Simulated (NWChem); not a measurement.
```csv
,SMILES,formula,geometry optimised at
A,[OH][SnH],"SnH2O, singlet",PBE0/def2-SVP
B,[Sn]([OH])[Br],"SnHOBr, singlet",PBE0/def2-SVP
C,[OH][Sn][I],"SnHOI, singlet",PBE0/def2-SVP
D,[OH][Sn][F],"SnHOF, singlet",PBE0/def2-SVP
```

Q: Rank by static isotropic polarisability, lowest first, as NWChem gives it at CAM-B3LYP/def2-SVPD; def2 core potentials past Kr. Flexible species stand in one conformer each, which need not be the lowest.

A: D (42.5 bohr³), A (48.4 bohr³), B (68.1 bohr³), C (84.4 bohr³)
